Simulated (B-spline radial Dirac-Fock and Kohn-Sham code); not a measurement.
**Cm⁺: eigenvalues, ΔSCF and the reference**

System: Cm⁺, [Rn] 5f7 7s2.

The density-functional columns are spherical, spin-unpolarised Dirac-Kohn-Sham results without Breit or QED terms: −ε is minus the orbital energy of the initial state and ΔSCF the difference of two total energies. The reference in the last column comes from ΔSCF Dirac-Fock with Breit, self-energy and vacuum polarisation, finite nucleus, configuration average. All numbers are from a radial finite-basis atomic code, in eV; a selection of levels is shown. For the 1s level of heavy atoms much of the gap between ΔSCF and the reference is the Breit and QED part, -855.9 eV here; for other levels the error of the functional can be larger.

| level | LDA −ε | LDA ΔSCF | PBE −ε | PBE ΔSCF | Dirac-Fock |
| --- | --- | --- | --- | --- | --- |
| 1s | 128277.0 | 129103.4 | 128369.6 | 129199.4 | 128247.0 |
| 2s | 24364.7 | 24524.0 | 24380.3 | 24539.1 | 24549.4 |
| 2p1/2 | 23566.6 | 23777.5 | 23574.6 | 23785.4 | 23669.6 |
| 2p3/2 | 18832.5 | 18990.9 | 18835.6 | 18993.7 | 18987.2 |
| 3s | 6242.7 | 6290.1 | 6246.9 | 6294.2 | 6362.9 |
| 3p1/2 | 5870.8 | 5922.7 | 5872.7 | 5924.5 | 5964.3 |
| 3p3/2 | 4768.0 | 4811.4 | 4768.6 | 4811.9 | 4864.3 |
| 3d3/2 | 4173.5 | 4226.6 | 4173.4 | 4226.3 | 4244.5 |
| 3d5/2 | 3955.1 | 4005.4 | 3954.9 | 4005.1 | 4029.5 |
| 4s | 1637.3 | 1657.7 | 1639.3 | 1659.7 | 1709.1 |
| 4p1/2 | 1466.0 | 1486.7 | 1467.0 | 1487.6 | 1526.4 |
| 4p3/2 | 1172.1 | 1190.5 | 1173.0 | 1191.3 | 1230.9 |
| 4d3/2 | 898.3 | 916.9 | 898.5 | 917.0 | 941.8 |
| 4d5/2 | 845.0 | 863.1 | 845.2 | 863.2 | 888.3 |
| 4f5/2 | 484.1 | 503.2 | 483.7 | 502.8 | 505.8 |
| 4f7/2 | 469.8 | 488.5 | 469.3 | 488.1 | 491.8 |
| 5s | 379.5 | 389.7 | 379.3 | 389.4 | 407.0 |
| 5p1/2 | 310.4 | 320.3 | 309.9 | 319.8 | 331.8 |
| 5p3/2 | 236.7 | 245.7 | 236.7 | 245.8 | 259.5 |
| 5d3/2 | 134.9 | 143.4 | 134.8 | 143.2 | 146.8 |
| 5d5/2 | 123.9 | 132.2 | 123.8 | 132.1 | 135.9 |
| 5f | 14.59 | 21.23 | 14.39 | 21.02 | 18.39 |
| 6s | 63.67 | 69.96 | 63.38 | 69.64 | 72.60 |
| 6p1/2 | 43.10 | 49.02 | 42.79 | 48.68 | 47.94 |
| 6p3/2 | 31.03 | 36.42 | 30.81 | 36.16 | 35.44 |
| 7s | 10.75 | 13.84 | 10.49 | 13.53 | 11.91 |

Problem. Order the estimates of the K (1s) level by their distance from the Dirac-Fock value, nearest first.
A. LDA ΔSCF
B. LDA −ε
C. PBE ΔSCF
D. PBE −ε

Solution. B (30.0 eV), D (122.6 eV), A (856.4 eV), C (952.4 eV).

An eigenvalue near the reference for a deep level is a cancellation of errors: it lacks relaxation, carries self-interaction and omits Breit and QED terms.

Values without a named source are computed, but for edge energies of neutral atoms, which are taken from tables.
